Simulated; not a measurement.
`[BH3-][N+]#CC` → `CB1CN1`  (isomerisation)

Computed with an electronic-structure code on PBE0-D4/def2-TZVP structures; ΔE is electronic, products minus reactants. CCSD(T)/CBS adds triple-zeta CCSD(T) − MP2 to the extrapolated MP2 energy (def2 sets, frozen cores). This one scheme is used for every species. DFT in def2-TZVPP.

```csv
level,ΔE (eV)
revPBE-D4,-0.40
PBE0-D4,-0.63
CAM-B3LYP-D4,-0.49
PBE-QIDH,-0.61
BLYP,-0.18
HF/def2-TZVPP,-0.40
CCSD/def2-TZVPP,-0.43
HF/CBS(def2),-0.41
```

**Question.** What does CCSD(T)/CBS give? (Best estimate.)

**Answer.** The calculation gave: -0.49 eV. The listed levels differ from it by 0.09, -0.14, 0.00, -0.12, 0.31, 0.09, 0.06, 0.08 eV.

Largest T1 diagnostic among the species: 0.013.

From r2SCAN to r2SCAN0 (25 % exact exchange), in def2-TZVPP and without D4, ΔE moves by −0.15 eV. Leaving LDA and LC-ωPBE aside and taking each functional with its dispersion term where it has one, the values, not all of them listed here, spread over 0.43 eV, from r2SCAN0-D4 to BLYP-D4. LDA lies −0.19 eV from PBE without D4. At CCSD(T), def2-SVP lies +0.13 eV from the extrapolated value and def2-TZVPP +0.09 eV.

CCSD(T)/CBS has its own doubt, a few kJ/mol and more with outer-core shells, so smaller differences from it don't rank the levels.

Wall-clock times of runs on species here (10 atoms): revPBE-D4/def2-TZVPP single point (2 runs), 2.3 to 2.4 s each; PBE0-D4/def2-TZVP vibrational analysis (2 runs), 2 to 3.8 min each. They ran on 2 threads of Arm Neoverse V1 (where recorded). Some hosts were shared, so the times are rough. The program was a development build.
